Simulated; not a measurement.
Reaction (ligand exchange at a B–C bond): `CBCBO` + `N#CO` → `N#COBO` + `CBC`

Computed with an electronic-structure code on PBE0-D4/def2-TZVP structures; ΔE is electronic, products minus reactants. CCSD(T)/CBS is the MP2 limit (def2-TZVPP, def2-QZVPP) plus CCSD(T) − MP2 in def2-TZVPP, frozen cores. This one scheme is used for every species. Functionals use def2-TZVPP. B3LYP here is the variant with VWN-RPA as its local correlation; programs differ in this. One conformer a species, not always the lowest.

```
         level  ΔE (kJ/mol)  difference from CCSD(T)/CBS
     r2SCAN-D4       -110.0                         -1.1
       PBE0-D4       -104.5                          4.4
         B3LYP       -116.8                         -7.9
 HF/def2-TZVPP       -130.3                        -21.4
MP2/def2-TZVPP       -109.7                         -0.8
 HF/def2-QZVPP       -131.0                        -22.1
MP2/def2-QZVPP       -109.7                         -0.8
  HF/CBS(def2)       -131.1                        -22.2
 MP2/CBS(def2)       -109.2                         -0.3
CCSD/CBS(def2)       -111.4                         -2.5
   CCSD(T)/CBS       -108.9                            0
```

Largest T1 diagnostic among the species: 0.015.

The D4 term adds +3.3 kJ/mol with B3LYP and +1.9 kJ/mol with PBE0; it sums over pairs of atoms, weighted by their polarisabilities, and B3LYP, whose exchange is more repulsive, gets the larger term. From PBE to PBE0 (25 % exact exchange), in def2-TZVPP and without D4, ΔE moves by −3.4 kJ/mol. In def2-TZVPP, CCSD(T) changes the Hartree–Fock value by +20.8 kJ/mol (the triples alone add +2.5 kJ/mol) and MP2 changes it by +20.5 kJ/mol.

CCSD(T)/CBS has its own doubt, a few kJ/mol and more with outer-core shells, so smaller differences from it don't rank the levels.

Wall-clock times of runs on species here (4 to 13 atoms): PBE0-D4/def2-TZVPP single point (4 runs), 2.5 to 3 s each on 2 to 4 threads; CCSD(T)/def2-QZVPP single point, 18 s on one NVIDIA H100 GPU, with 2 threads; PBE0-D4/def2-TZVP relaxation (4 runs), 18 to 49 s each on 2 to 4 threads; PBE0-D4/def2-TZVP vibrational analysis (3 runs), 22 to 88 s each on 2 threads. They ran on AMD EPYC 7R13 or Arm Neoverse V1 (where recorded). Some hosts and some GPUs were shared with other jobs. The program was a development build.
